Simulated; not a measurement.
Start from `BC1CC1` and change one atom or group to get `C1CC1`.

PBE0-D4/def2-TZVP geometries, multiplicity 1.

| property | `BC1CC1` |
| --- | --- |
| LUMO energy (ωB97M-V/def2-TZVPP) / eV | 0.78 |
| HOMO energy (PBE/def2-TZVPP) / eV | -7.09 |
| size of the dipole moment (PBE/def2-TZVPP) / D | 1.41 |
| HOMO energy (B3LYP/def2-TZVPP) / eV | -8.17 |
| LUMO energy (PBE0/def2-TZVPP) / eV | -1.09 |
| zero-point energy (PBE0-D4/def2-TZVP) / kJ/mol | 242.5 |

Task: What does the change do to each property? (An estimate is asked.)

Result: the program gave:
```csv
property,`C1CC1`,shift
LUMO energy (ωB97M-V/def2-TZVPP) / eV,3.18,2.40
HOMO energy (PBE/def2-TZVPP) / eV,-7.07,0.02
size of the dipole moment (PBE/def2-TZVPP) / D,0.00,-1.41
HOMO energy (B3LYP/def2-TZVPP) / eV,-8.15,0.02
LUMO energy (PBE0/def2-TZVPP) / eV,1.71,2.80
zero-point energy (PBE0-D4/def2-TZVP) / kJ/mol,214.1,-28.4
```

The zero-point energy changes by -28.4 kJ/mol with -6 modes.

B3LYP here is the variant with VWN-RPA as its local correlation; programs differ in this.

Positive LUMOs are unbound, so they and the gaps depend on the basis.

Wall times of runs on species here (9 to 11 atoms): PBE0-D4/def2-TZVPP single point (2 runs), 2.3 to 3.2 s each; PBE0-D4/def2-TZVP vibrational analysis (2 runs), 75 s to 2.6 min each. They ran on 2 threads of Arm Neoverse V1 (where recorded). Some hosts were shared, so the times are rough. The program was a development build.
